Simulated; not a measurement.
Species: Th V. Configuration: [Rn] (the NIST ground configuration).

Method: scalar-relativistic Kohn-Sham, PBE, spin-polarised, spherical densities, finite nucleus; Fermi nuclear charge, rms radius 5.7848 fm; computed with a radial shooting solver on a logarithmic mesh with Libxc functionals.

Energy parts (hartree):
total: -26431.0748
kinetic: 30774.5858
electron-nucleus: -66519.1619
Hartree: 9765.7934
exchange-correlation: -452.2921

Orbitals (lengths in bohr, moments of r in powers of bohr):
| orbital | occ. | eigenvalue (hartree) | <r^4> | <1/r> |
|---|---|---|---|---|
| 1s | 2 | -4040.355 | 2.202e-07 | 117.9 |
| 2s | 2 | -750.3268 | 0.00003048 | 27.78 |
| 2p | 6 | -628.5790 | 0.00002714 | 23.49 |
| 3s | 2 | -188.9954 | 0.001077 | 10.26 |
| 3p | 6 | -154.9799 | 0.001264 | 9.045 |
| 3d | 10 | -124.3557 | 0.0009741 | 8.413 |
| 4s | 2 | -48.43822 | 0.02208 | 4.469 |
| 4p | 6 | -37.30908 | 0.03037 | 3.953 |
| 4d | 10 | -25.73228 | 0.03859 | 3.570 |
| 4f | 14 | -13.33821 | 0.04680 | 3.221 |
| 5s | 2 | -11.62039 | 0.4144 | 1.994 |
| 5p | 6 | -8.22677 | 0.6813 | 1.725 |
| 5d | 10 | -4.56013 | 1.441 | 1.422 |
| 6s | 2 | -2.87905 | 9.218 | 0.8660 |
| 6p | 6 | -2.02320 | 18.96 | 0.7129 |

The highest occupied level is 6p at -55.054 eV. The electron density at the nucleus is 5.728e+06 e/bohr^3 (large components only).

Run time: the run behind this needed 0.3 s of wall time on one thread (processor not recorded).
